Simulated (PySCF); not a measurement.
H4Cl2Ga2, singlet, geometry from GFN2-xTB (such geometries of metal compounds can be far from the true shape); PySCF with DF-SVWN5/6-31G**.

Here is a job for PySCF.
```python
from pyscf import gto, scf, dft

mol = gto.M(
    atom='''
Ga    1.628237   -0.000363   -0.006191
Ga   -1.628237    0.000363    0.006191
Cl    0.000328    1.601139   -0.007613
H     2.365932    0.005961    1.355744
H     2.355551   -0.007014   -1.373697
Cl   -0.000328   -1.601139    0.007613
H    -2.355551    0.007014    1.373697
H    -2.365932   -0.005961   -1.355744
''',
    basis='6-31g**',
    charge=0,
    spin=0,
    verbose=4,
)

mf = dft.RKS(mol)
mf.xc = 'lda,vwn'
mf = mf.density_fit(auxbasis='def2-universal-jkfit')
mf.kernel()
```

Question: Predict the main parts of the log of this PySCF run.

Answer: 
```
PySCF version 2.14.0

[INPUT] verbose = 4
[INPUT] num. atoms = 8
[INPUT] num. electrons = 100
[INPUT] charge = 0
[INPUT] spin (= nelec alpha-beta = 2S) = 0
[INPUT] symmetry False subgroup None
[INPUT] Mole.unit = angstrom
[INPUT] Symbol           X                Y                Z      unit          X                Y                Z       unit  Magmom
[INPUT]  1 Ga     1.628237000000  -0.000363000000  -0.006191000000 AA    3.076921995883  -0.000685970583  -0.011699294437 Bohr   0.0
[INPUT]  2 Ga    -1.628237000000   0.000363000000   0.006191000000 AA   -3.076921995883   0.000685970583   0.011699294437 Bohr   0.0
[INPUT]  3 Cl     0.000328000000   1.601139000000  -0.007613000000 AA    0.000619830169   3.025714197360  -0.014386484986 Bohr   0.0
[INPUT]  4 H      2.365932000000   0.005961000000   1.355744000000 AA    4.470963509344   0.011264657429   2.561984855022 Bohr   0.0
[INPUT]  5 H      2.355551000000  -0.007014000000  -1.373697000000 AA    4.451346262445  -0.013254539038  -2.595911108137 Bohr   0.0
[INPUT]  6 Cl    -0.000328000000  -1.601139000000   0.007613000000 AA   -0.000619830169  -3.025714197360   0.014386484986 Bohr   0.0
[INPUT]  7 H     -2.355551000000   0.007014000000   1.373697000000 AA   -4.451346262445   0.013254539038   2.595911108137 Bohr   0.0
[INPUT]  8 H     -2.365932000000  -0.005961000000  -1.355744000000 AA   -4.470963509344  -0.011264657429  -2.561984855022 Bohr   0.0

nuclear repulsion = 773.893584202541
number of shells = 52
number of NR pGTOs = 320
number of NR cGTOs = 120
basis = 6-31g**
ecp = {}

******** <class 'pyscf.df.df_jk.DFRKS'> ********
method = DFRKS
initial guess = minao
damping factor = 0
level_shift factor = 0
DIIS = <class 'pyscf.scf.diis.CDIIS'>
diis_start_cycle = 1
diis_space = 8
diis_damp = 0
SCF conv_tol = 1e-09
SCF conv_tol_grad = None
SCF max_cycles = 50
direct_scf = False
XC library pyscf.dft.libxc version 7.1.2
    S. Lehtola, C. Steigemann, M. J. T. Oliveira, and M. A. L. Marques,  SoftwareX 7, 1–5 (2018)
XC functionals = lda,vwn
    P. A. M. Dirac,  Math. Proc. Cambridge Philos. Soc. 26, 376 (1930)
    F. Bloch,  Z. Phys. 57, 545 (1929)
    S. H. Vosko, L. Wilk, and M. Nusair,  Can. J. Phys. 58, 1200 (1980)
radial grids:
    Treutler-Ahlrichs [JCP 102, 346 (1995); DOI:10.1063/1.469408] (M4) radial grids

becke partition: Becke, JCP 88, 2547 (1988); DOI:10.1063/1.454033
pruning grids: <function nwchem_prune>
grids dens level: 3
symmetrized grids: False
atomic radii adjust function: <function treutler_atomic_radii_adjust>
small_rho_cutoff = 0
Set gradient conv threshold to 3.16228e-05
Initial guess from minao.
tot grids = 118800
init E= -4762.21429570918
  HOMO = -0.292374833410701  LUMO = -0.0838266782306221  gap/eV = 5.67488
cycle= 1 E= -4762.86814468237  delta_E= -0.654  |g|= 1.05  |ddm|= 2.98
  HOMO = -0.252374282710359  LUMO = -0.0871930071783851  gap/eV = 4.49481
cycle= 2 E= -4762.69648399492  delta_E= 0.172  |g|= 1.64  |ddm|= 1.51
  HOMO = -0.251666609693186  LUMO = -0.0680203680856133  gap/eV = 4.99727
cycle= 3 E= -4762.98103176439  delta_E= -0.285  |g|= 0.0465  |ddm|= 1.03
  HOMO = -0.258094871646269  LUMO = -0.0719954215514083  gap/eV = 5.06402
cycle= 4 E= -4762.98151151672  delta_E= -0.00048  |g|= 0.0318  |ddm|= 0.121
  HOMO = -0.258456995705257  LUMO = -0.0719002379628386  gap/eV = 5.07647
cycle= 5 E= -4762.98184392941  delta_E= -0.000332  |g|= 0.00492  |ddm|= 0.0498
  HOMO = -0.257887915365899  LUMO = -0.071601860878864  gap/eV = 5.06910
cycle= 6 E= -4762.9818505071  delta_E= -6.58e-06  |g|= 0.00106  |ddm|= 0.00759
  HOMO = -0.257852493808678  LUMO = -0.0716099945999358  gap/eV = 5.06792
cycle= 7 E= -4762.9818508487  delta_E= -3.42e-07  |g|= 0.000197  |ddm|= 0.00169
  HOMO = -0.257839847007562  LUMO = -0.0715923714649551  gap/eV = 5.06805
cycle= 8 E= -4762.98185086273  delta_E= -1.4e-08  |g|= 5.54e-05  |ddm|= 0.00043
  HOMO = -0.257843130154388  LUMO = -0.0715963631011256  gap/eV = 5.06803
cycle= 9 E= -4762.98185086328  delta_E= -5.53e-10  |g|= 1.78e-06  |ddm|= 7.85e-05
  HOMO = -0.257843066121855  LUMO = -0.0715960724718872  gap/eV = 5.06804
Extra cycle  E= -4762.9818508633  delta_E= -1.09e-11  |g|= 1.19e-06  |ddm|= 6.33e-06
converged SCF energy = -4762.9818508633
```
